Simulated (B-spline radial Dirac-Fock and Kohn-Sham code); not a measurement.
# Diagram lines of Pa³⁺

System: the Pa³⁺ ion in the configuration [Rn] 5f2, inside a Watson sphere of charge -3 and radius 2 Å (a model of the Madelung potential; inside it an electron's potential energy is raised by 21.6 eV).

Input file task.json (cfg lists n, l and occupation; rrms is the nuclear radius in fm):

```json
{"items": [{
  "Z": 91,
  "q": 3,
  "cfg": [[1, 0, 2], [2, 0, 2], [2, 1, 6], [3, 0, 2], [3, 1, 6], [3, 2, 10], [4, 0, 2], [4, 1, 6], [4, 2, 10], [4, 3, 14], [5, 0, 2], [5, 1, 6], [5, 2, 10], [5, 3, 2], [6, 0, 2], [6, 1, 6]],
  "A": 231,
  "rrms": 5.6995,
  "watson": [-3, 2.0],
  "do": ["binding"]
}]}
```

Launch: `python xray_run.py task.json out`

Model: relaxed Dirac-Fock hole states (ΔSCF) with Breit and QED corrections and a finite nucleus. Program: a radial B-spline solver. A line energy is the difference of two single-hole energies; the list is a selection of electric-dipole transitions between resolved j subshells. Correlation energy is missing from these numbers.

```
 line  energy (eV)  wavelength (Å)
 K-N3     111581.6         0.11112
 K-N2     111364.5         0.11133
 K-M3     108413.0         0.11436
 K-M2     107582.6         0.11525
 K-L3      95863.1         0.12933
 K-L2      92280.4         0.13436
L1-O3      20916.2         0.59277
L2-O4      20212.9         0.61339
L1-N3      20102.2         0.61677
L1-N2      19885.1         0.62350
L2-N4      19561.6         0.63382
L2-N1      18921.4         0.65526
L1-M3      16933.5         0.73218
L2-M4      16702.8         0.74230
L3-O5      16637.7         0.74520
L3-O1      16418.1         0.75517
L1-M2      16103.2         0.76994
L3-N5      16019.0         0.77398
L3-N4      15978.9         0.77592
L3-N1      15338.8         0.80830
L2-M1      14941.0         0.82982
L3-M5      13287.3         0.93310
L3-M4      13120.2         0.94499
L3-M1      11358.4          1.0916
M3-N5       3469.1          3.5740
M4-N6       3242.8          3.8233
M5-N7       3085.6          4.0181
M5-N6       3075.7          4.0311
M5-N3       2431.2          5.0997
M4-N2       2381.2          5.2067
```

Values without a named source are computed, but for edge energies of neutral atoms, which are taken from tables.
